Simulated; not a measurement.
Energy profile

The step: Si₂H₆O ([SiH3][O][SiH3]) + CH₄O ([CH3][OH]) → CH₈O₂Si₂ ([CH3][O][SiH2][O][SiH3]) + H₂; bonds formed: Si1–O8, H2–H7; bonds broken: Si1–H2, H7–O8 (atoms numbered as in the saddle structure below).

```
15
angstrom
Si -0.5975 0.4047 0.3258
H 0.8306 0.7296 -0.6855
O -1.4503 0.0210 -1.0252
Si -1.0974 0.1555 -2.6268
H -0.5446 1.8291 0.7488
H -1.4747 -0.2344 1.3569
H 1.3097 0.0535 0.1457
O 0.8412 -0.5669 0.9275
C 1.2365 -0.7073 2.2919
H -2.3146 -0.2514 -3.3708
H -0.7445 1.5522 -2.9918
H 0.0279 -0.7418 -2.9962
H 1.7415 0.1964 2.6379
H 1.9006 -1.5663 2.3780
H 0.3357 -0.8739 2.8837
```

Electronic energies by CCSD(T) at an estimated basis limit (MP2 extrapolated from triple and quadruple zeta, plus CCSD(T) − MP2 in triple zeta), on PBE0-D4/def2-TZVP structures; CH10O2Si2, singlet; no counterpoise correction. Program: an electronic-structure code. Basis: def2-TZVPP and def2-QZVPP. Cores are frozen in the correlated methods. Extrapolation: Hartree–Fock as exp(−7.88 √X), correlation as X^−2.97.

Task: Give the profile in kcal/mol, counted from the separated reactants. (An estimate is asked for; the value comes from the calculation.)

Result: Computed:
```json
{"point": "separated: Si2H6O (linked as [SiH3][O][SiH3]; Si1, H2, O3, Si4, H5, H6, H10, H11, H12; singlet) + CH4O (linked as [CH3][OH]; H7, O8, C9, H13, H14, H15; singlet)", "kcal/mol": "0.00"}
{"point": "start structure", "kcal/mol": "-4.06"}
{"point": "saddle", "kcal/mol": "31.12"}
{"point": "end structure", "kcal/mol": "-22.83"}
{"point": "separated: CH8O2Si2 (linked as [CH3][O][SiH2][O][SiH3]; Si1, O3, Si4, H5, H6, O8, C9, H10, H11, H12, H13, H14, H15; singlet) + H2 (H2, H7; singlet)", "kcal/mol": "-21.90"}
```

No T1 diagnostic of these runs exceeds 0.013.

For scale, one of the runs: CCSD(T)/def2-TZVPP, 317 basis functions, launched by `dft run in.yaml --threads 8 --pin off --events-out ev --progress --plain --max-ram 19148MiB`. Hardware: 8 CPU threads of an Arm Neoverse V2, shared host. Wall time 3.7 min; peak host memory 12 GiB.
